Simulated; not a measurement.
The same ligand exchange along the group B, Al, Ga, In.

Gas-phase electronic energies from the program, PBE0-D4/def2-TZVP geometries. CCSD(T)/CBS is the MP2 limit (def2-TZVPP, def2-QZVPP) plus CCSD(T) − MP2 in def2-TZVPP, frozen cores. This one scheme is used for every species. Elements past krypton have def2 core potentials. For Ga, In outer-core shells are correlated without core-valence functions, which leaves a few kJ/mol of doubt a bond. Scalar relativity is left out up to krypton. Each species was taken in one conformer, which may not be the lowest.

```json
{"reaction": "`[SiH3]OB(Cl)Cl` + `C=C(F)S` → `C=C(F)S[SiH3]` + `OB(Cl)Cl`", "MP2/CBS(def2) (kJ/mol)": "27"}
{"reaction": "`[SiH3][O][Al]([Cl])[Cl]` + `C=C(F)S` → `C=C(F)S[SiH3]` + `[OH][Al]([Cl])[Cl]`", "MP2/CBS(def2) (kJ/mol)": "44"}
{"reaction": "`[SiH3][O][Ga]([Cl])[Cl]` + `C=C(F)S` → `C=C(F)S[SiH3]` + `[OH][Ga]([Cl])[Cl]`", "MP2/CBS(def2) (kJ/mol)": "35"}
{"reaction": "`[SiH3][O][In]([Cl])[Cl]` + `C=C(F)S` → `C=C(F)S[SiH3]` + `[OH][In]([Cl])[Cl]`", "MP2/CBS(def2) (kJ/mol)": "38"}
```

(1) Give the CCSD(T)/CBS values in the same order. (An estimate is asked.)

Largest T1 diagnostic: 0.014, for `[OH][In]([Cl])[Cl]`.

## Answers

(1) Computed: 29, 47, 38, 40 kJ/mol.

Wall times of runs on species here (5 to 10 atoms): PBE0-D4/def2-TZVPP single point (10 runs), 1.8 to 6 s each on 2 to 4 threads; PBE0-D4/def2-TZVP vibrational analysis (9 runs), 37 s to 2.8 min each on 2 to 4 threads, plus one NVIDIA H100 GPU for one of the runs. They ran on various AMD EPYC and Arm Neoverse processors (where recorded). Some hosts and some GPUs were shared, and the program was a development build.
